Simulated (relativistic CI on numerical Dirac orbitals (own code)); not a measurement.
# Energy levels of Mt⁵⁴⁺

Method of calculation: Dirac-Coulomb-Breit CI, KLI orbitals optimised for each configuration, QED by a radiative potential, unscaled Slater integrals (own radial code, finite nucleus).

CI space (outside the closed core [Ar] 3d10): 4s2 4p6 4d10 4f9, 4s2 4p6 4d9 4f10, 4s2 4p6 4d8 4f11, 4s2 4p6 4d10 4f8 5s, 4s2 4p5 4d10 4f10, 4s2 4p6 4d10 4f7 5s2, 4s2 4p6 4d10 4f8 5p, 4s2 4p6 4d10 4f8 5d, 4s 4p6 4d10 4f10, 4p6 4d10 4f11, 4s 4p5 4d10 4f11, 4p6 4d10 4f9 5s2. Levels of other configurations are missing.

The lowest level is 4s2 4p6 4d10 4f9 4I°_15/2, with 39 % of that term; Hund's rules for 4s2 4p6 4d10 4f9 give 6H° with J = 15/2, of which the calculation keeps J, while another term leads.

| No. | Configuration | Term | J | E (cm⁻¹) | % | Landé g |
| --- | --- | --- | --- | --- | --- | --- |
| 1 | 4s2 4p6 4d10 4f9 | 4I° | 15/2 | 0 | 39 | 1.173 |
| 2 | 4s2 4p6 4d10 4f9 | 4F° | 9/2 | 39730 | 34 | 1.182 |
| 3 | 4s2 4p6 4d10 4f9 | 4G° | 11/2 | 57300 | 39 | 1.186 |
| 4 | 4s2 4p6 4d10 4f9 | 2P° | 3/2 | 73320 | 28 | 1.163 |
| 5 | 4s2 4p6 4d10 4f9 | 2D° | 5/2 | 127798 | 29 | 1.137 |
| 6 | 4s2 4p6 4d10 4f9 | 2F° | 7/2 | 153210 | 31 | 1.167 |
| 7 | 4s2 4p6 4d10 4f9 | 6H° | 13/2 | 252008 | 51 | 1.175 |
| 8 | 4s2 4p6 4d10 4f9 | 6H° | 15/2 | 262208 | 41 | 1.117 |
| 9 | 4s2 4p6 4d10 4f9 | 6F° | 11/2 | 281104 | 38 | 1.282 |
| 10 | 4s2 4p6 4d10 4f9 | 4F° | 7/2 | 286089 | 34 | 1.113 |
| 11 | 4s2 4p6 4d10 4f9 | 6F° | 9/2 | 291247 | 25 | 1.147 |
| 12 | 4s2 4p6 4d10 4f9 | 4K° | 17/2 | 298826 | 46 | 1.099 |
| 13 | 4s2 4p6 4d10 4f9 | 4M° | 21/2 | 306727 | 52 | 1.080 |
| 14 | 4s2 4p6 4d10 4f9 | 4D° | 1/2 | 308167 | 53 | 0.294 |
| 15 | 4s2 4p6 4d10 4f9 | 4L° | 19/2 | 309132 | 48 | 1.089 |
| 16 | 4s2 4p6 4d10 4f9 | 4D° | 5/2 | 315566 | 43 | 1.296 |
| 17 | 4s2 4p6 4d10 4f9 | 4H° | 13/2 | 334567 | 33 | 1.084 |
| 18 | 4s2 4p6 4d10 4f9 | 2I° | 11/2 | 338973 | 25 | 1.073 |
| 19 | 4s2 4p6 4d10 4f9 | 2H° | 9/2 | 341819 | 26 | 1.059 |
| 20 | 4s2 4p6 4d10 4f9 | 4G° | 5/2 | 350025 | 26 | 1.065 |
| 21 | 4s2 4p6 4d10 4f9 | 4P° | 3/2 | 354302 | 31 | 1.338 |
| 22 | 4s2 4p6 4d10 4f9 | 2K° | 15/2 | 356617 | 43 | 1.054 |
| 23 | 4s2 4p6 4d10 4f9 | 2F° | 7/2 | 364997 | 33 | 1.209 |
| 24 | 4s2 4p6 4d10 4f9 | 2H° | 9/2 | 365269 | 37 | 0.990 |
| 25 | 4s2 4p6 4d10 4f9 | 2D° | 3/2 | 373540 | 38 | 0.893 |
| 26 | 4s2 4p6 4d10 4f9 | 2F° | 5/2 | 375094 | 34 | 0.967 |
| 27 | 4s2 4p6 4d10 4f9 | 4G° | 7/2 | 383126 | 27 | 1.130 |
| 28 | 4s2 4p6 4d10 4f9 | 2H° | 11/2 | 387696 | 37 | 1.077 |
| 29 | 4s2 4p6 4d10 4f9 | 2I° | 13/2 | 394936 | 42 | 1.053 |
| 30 | 4s2 4p6 4d10 4f9 | 2L° | 17/2 | 426876 | 44 | 1.058 |
| 31 | 4s2 4p6 4d10 4f9 | 2G° | 7/2 | 435719 | 27 | 1.033 |
| 32 | 4s2 4p6 4d10 4f9 | 2H° | 11/2 | 439518 | 33 | 1.064 |
| 33 | 4s2 4p6 4d10 4f9 | 2I° | 13/2 | 443437 | 28 | 1.040 |
| 34 | 4s2 4p6 4d10 4f9 | 4G° | 9/2 | 449579 | 39 | 1.129 |
| 35 | 4s2 4p6 4d10 4f9 | 2K° | 15/2 | 462197 | 40 | 1.069 |
| 36 | 4s2 4p6 4d10 4f9 | 2H° | 9/2 | 466656 | 39 | 0.995 |
| 37 | 4s2 4p6 4d10 4f9 | 4F° | 7/2 | 470990 | 29 | 1.149 |
| 38 | 4s2 4p6 4d10 4f9 | 4D° | 5/2 | 472251 | 33 | 1.269 |
| 39 | 4s2 4p6 4d10 4f9 | 4P° | 3/2 | 476056 | 25 | 1.274 |
| 40 | 4s2 4p6 4d10 4f9 | 2F° | 5/2 | 479720 | 35 | 0.972 |
| 41 | 4s2 4p6 4d10 4f9 | 2I° | 11/2 | 498396 | 32 | 1.046 |
| 42 | 4s2 4p6 4d10 4f9 | 2I° | 13/2 | 511857 | 45 | 1.063 |
| 43 | 4s2 4p6 4d10 4f9 | 2D° | 3/2 | 513200 | 20 | 1.178 |
| 44 | 4s2 4p6 4d10 4f9 | 6H° | 11/2 | 527036 | 53 | 1.172 |
| 45 | 4s2 4p6 4d10 4f9 | 2P° | 1/2 | 531948 | 55 | 0.401 |
| 46 | 4s2 4p6 4d10 4f9 | 6F° | 9/2 | 541397 | 31 | 1.201 |
| 47 | 4s2 4p6 4d10 4f9 | 2G° | 7/2 | 544587 | 45 | 1.001 |
| 48 | 4s2 4p6 4d10 4f9 | 4M° | 15/2 | 548517 | 25 | 1.067 |
| 49 | 4s2 4p6 4d10 4f9 | 2H° | 9/2 | 553433 | 41 | 1.035 |
| 50 | 4s2 4p6 4d10 4f9 | 6F° | 7/2 | 556158 | 30 | 1.099 |
| 51 | 4s2 4p6 4d10 4f9 | 6H° | 13/2 | 556363 | 34 | 1.106 |
| 52 | 4s2 4p6 4d10 4f9 | 4F° | 5/2 | 562789 | 28 | 1.012 |
| 53 | 4s2 4p6 4d10 4f9 | 6F° | 3/2 | 568013 | 46 | 1.113 |
| 54 | 4s2 4p6 4d10 4f9 | 4K° | 17/2 | 569931 | 43 | 1.063 |
| 55 | 4s2 4p6 4d10 4f9 | 4M° | 19/2 | 573355 | 70 | 1.056 |
| 56 | 4s2 4p6 4d10 4f9 | 4P° | 1/2 | 589406 | 71 | 1.773 |
| 57 | 4s2 4p6 4d10 4f9 | 4K° | 15/2 | 596437 | 44 | 1.062 |
| 58 | 4s2 4p6 4d10 4f9 | 6P° | 7/2 | 596926 | 30 | 1.377 |
| 59 | 4s2 4p6 4d10 4f9 | 2O° | 21/2 | 597541 | 42 | 1.038 |
| 60 | 4s2 4p6 4d10 4f9 | 6P° | 5/2 | 598085 | 25 | 1.150 |
| 61 | 4s2 4p6 4d10 4f9 | 6F° | 11/2 | 598758 | 23 | 1.152 |
| 62 | 4s2 4p6 4d10 4f9 | 4L° | 19/2 | 601355 | 35 | 1.049 |
| 63 | 4s2 4p6 4d10 4f9 | 4I° | 9/2 | 603290 | 29 | 1.026 |
| 64 | 4s2 4p6 4d10 4f9 | 4H° | 13/2 | 605164 | 25 | 1.031 |
| 65 | 4s2 4p6 4d10 4f9 | 6P° | 3/2 | 619255 | 42 | 1.523 |
| 66 | 4s2 4p6 4d10 4f9 | 4G° | 11/2 | 620270 | 25 | 1.035 |
| 67 | 4s2 4p6 4d10 4f9 | 2L° | 17/2 | 620655 | 44 | 1.025 |
| 68 | 4s2 4p6 4d10 4f9 | 4G° | 5/2 | 621574 | 41 | 0.858 |
| 69 | 4s2 4p6 4d10 4f9 | 4H° | 7/2 | 625575 | 37 | 0.949 |
| 70 | 4s2 4p6 4d10 4f9 | 4F° | 9/2 | 626902 | 32 | 1.064 |

Energies count from the lowest computed level; ° marks odd parity.

The mean weight of the leading LS term, summed over parents, in these 70 levels is 37 %, and that of the leading jj configuration (from the same eigenvectors) 94 %, so jj coupling describes them better and the LS labels are nominal.

At this charge energies of transitions that change n are usually good to better than 1 %, and those within a shell (Δn = 0) to a few per cent.

LS names give the leading component of a level, which can be under half, so a name can repeat, a term be missing and a line seem to break the LS rules.

Run time: the run behind this took 15 s of wall time on one thread (processor not recorded).
